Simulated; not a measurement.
CH5BClFOSi can be A, `OCB(F)[SiH2]Cl`, or B, `OC(F)B([SiH3])Cl`.

Computed with an electronic-structure code on PBE0-D4/def2-TZVP structures; ΔE is electronic, products minus reactants. CCSD(T)/CBS adds triple-zeta CCSD(T) − MP2 to the extrapolated MP2 energy (def2 sets, frozen cores). DFT in def2-TZVPP. B3LYP here is the variant with VWN-RPA as its local correlation; programs differ in this. Each species was taken in one conformer, which may not be the lowest.

A:

Z-matrix (Å, degrees):
```
C
B 1 1.565
O 1 1.415 2 115.8
H 1 1.104 2 109.3 3 -127.9
H 1 1.099 2 107.7 3 119.3
Si 2 2.044 1 122.3 3 8.0
F 2 1.326 1 118.2 3 -173.4
H 3 0.962 1 108.8 2 -57.6
Cl 6 2.083 2 105.3 1 48.3
H 6 1.484 2 114.3 1 165.1
H 6 1.484 2 113.2 1 -68.9
```

B:

```xyz
11

O    -0.905   -1.061   -1.160
C     0.055   -1.346   -0.218
F     1.323   -1.403   -0.817
B     0.145   -0.130    0.808
Si    0.099    1.792    0.188
Cl    0.284   -0.515    2.499
H    -1.087   -1.843   -1.691
H    -0.092   -2.333    0.236
H     0.533    1.939   -1.224
H    -1.308    2.264    0.315
H     0.954    2.637    1.064
```

Problem. Which isomer does CCSD(T)/CBS put lower? Give the gap. (Estimate.)

Solution. The program gave: A, by 45.7 kcal/mol.

Problem. Give E(B) − E(A) in kcal/mol with r2SCAN-D4, ωB97M-V, CCSD/def2-TZVPP, B3LYP-D4, CCSD(T)/def2-TZVPP, B3LYP, PBE0-D4. (An estimate is asked.)

Solution. The program gave: r2SCAN-D4 44.4, ωB97M-V 45.4, CCSD/def2-TZVPP 45.1, B3LYP-D4 44.9, CCSD(T)/def2-TZVPP 44.4, B3LYP 44.9, PBE0-D4 44.6. None reverses the order clearly.

Largest T1 diagnostic: 0.014.

From PBE to PBE0 (25 % exact exchange), in def2-TZVPP and without D4, E(B) − E(A) moves by +1.9 kcal/mol.

Wall-clock times of runs on species here (11 atoms): PBE0-D4/def2-TZVPP single point (2 runs), 4.4 to 4.9 s each; r2SCAN-D4/def2-TZVPP single point (2 runs), 6.5 to 7.5 s each; B97M-V/def2-TZVPP single point, 7.5 s; wB97M-V/def2-TZVPP single point (2 runs), 16 to 17 s each; PBE0-D4/def2-TZVP vibrational analysis, 3.3 min; CCSD(T)/def2-TZVPP single point (2 runs), 5.4 to 6.3 min each. They ran on 4 threads of Arm Neoverse V1 (where recorded). Some hosts were shared, so the times are rough. The program was a development build.
